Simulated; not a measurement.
Species: Md4+. Configuration: [Rn] 5f11. Calculated with a radial shooting solver on a logarithmic mesh with Libxc functionals: scalar-relativistic Kohn-Sham, PBEsol, spin-unpolarised, spherical densities, finite nucleus; Fermi nuclear charge, rms radius 5.89 fm (estimated from 0.836 A^(1/3) + 0.57 fm).

Normalised radial functions P(r) = r R(r), r in bohr:

| r | 5s | 5f |
|---|---|---|
| 0.001461 | 0.2538 | 0.0000 |
| 0.001997 | 0.2907 | 0.0000 |
| 0.002706 | 0.3214 | 0.0000 |
| 0.003697 | 0.3395 | 0.0000 |
| 0.00501 | 0.3325 | 0.0000 |
| 0.006844 | 0.2842 | 0.0001 |
| 0.009276 | 0.1814 | 0.0002 |
| 0.01267 | 0.0101 | 0.0006 |
| 0.01731 | -0.2117 | 0.0018 |
| 0.02346 | -0.4164 | 0.0051 |
| 0.03205 | -0.4965 | 0.0140 |
| 0.04344 | -0.3176 | 0.0354 |
| 0.05935 | 0.1492 | 0.0846 |
| 0.08043 | 0.6187 | 0.1779 |
| 0.1099 | 0.5925 | 0.3304 |
| 0.1501 | -0.1787 | 0.5047 |
| 0.2035 | -0.9409 | 0.5821 |
| 0.2779 | -0.5754 | 0.4043 |
| 0.3767 | 0.7821 | -0.0737 |
| 0.5146 | 1.6413 | -0.6833 |
| 0.6974 | 1.2327 | -1.0537 |
| 0.9528 | 0.4502 | -1.0270 |
| 1.302 | 0.0789 | -0.7292 |
| 1.764 | 0.0063 | -0.4008 |
| 2.41 | 0.0002 | -0.1588 |
| 3.266 | 0.0000 | -0.0435 |
| 4.462 | 0.0000 | -0.0064 |
| 6.048 | 0.0000 | -0.0005 |
| 8.262 | 0.0000 | 0.0000 |

5s: eigenvalue -503.86 eV, 4 radial nodes at r = 0.0129, 0.0544, 0.142, 0.319 bohr, <r> = 0.556 bohr, 90 % of the charge inside 0.782 bohr. 5f: eigenvalue -52.827 eV, 1 radial node at r = 0.362 bohr, <r> = 0.997 bohr, 90 % of the charge inside 1.56 bohr.

Cost: the run behind this took 0.2 s on one thread (processor not recorded).
